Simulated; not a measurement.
# A ladder of methods for CH8BNSi (SMILES BN(C)[SiH3])

CH8BNSi has 12 atoms, charge 0, and is taken as a singlet. As SMILES, `BN(C)[SiH3]`. The shape is that of a PBE0-D4/def2-TZVP optimisation.

Quantity: the electronic atomisation energy, in eV. The values are calculated. Electronic energies at fixed atoms, without zero-point motion or spin-orbit coupling.

```json
{"level": "HF/6-31G* (spherical functions)", "kind": "Hartree–Fock", "program": "unnamed code", "value (eV)": "32.75", "CPU time (all runs)": "2.5 s"}
{"level": "SVWN5/6-31G* (spherical functions)", "kind": "LDA", "program": "unnamed code", "value (eV)": "49.02", "CPU time (all runs)": "6.2 s"}
{"level": "r2SCAN/6-31G* (spherical functions)", "kind": "meta-GGA", "program": "unnamed code", "value (eV)": "43.45", "CPU time (all runs)": "19 s"}
{"level": "B3LYP/6-31G* (spherical functions)", "kind": "global hybrid", "program": "unnamed code", "value (eV)": "43.50", "CPU time (all runs)": "10 s"}
{"level": "PBE0/6-31G* (spherical functions)", "kind": "global hybrid", "program": "unnamed code", "value (eV)": "43.36", "CPU time (all runs)": "9.5 s"}
{"level": "CAM-B3LYP/6-31G* (spherical functions)", "kind": "range-separated hybrid", "program": "unnamed code", "value (eV)": "43.87", "CPU time (all runs)": "11 s"}
{"level": "PBE-QIDH/6-31G* (spherical functions)", "kind": "double hybrid", "program": "unnamed code", "value (eV)": "42.08", "CPU time (all runs)": "13 s"}
{"level": "RPA@PBE/6-31G* (spherical functions)", "kind": "RPA", "program": "unnamed code", "value (eV)": "38.75", "CPU time (all runs)": "15 s"}
{"level": "MP2/6-31G* (spherical functions)", "kind": "perturbation theory", "program": "unnamed code", "value (eV)": "39.54", "CPU time (all runs)": "2.8 s"}
{"level": "BCCD(T)/6-31G* (spherical functions)", "kind": "coupled cluster or CI", "program": "unnamed code", "value (eV)": "39.28", "CPU time (all runs)": "16 s"}
```

The values span 32.75 to 49.02 eV. CPU times are rough (shared hosts, several kinds of processor): they show what a rung costs within a factor of a few.

Hardware used for the timed runs behind this: one thread of Arm Neoverse V1. The machines were shared with other jobs. The program was a development build.
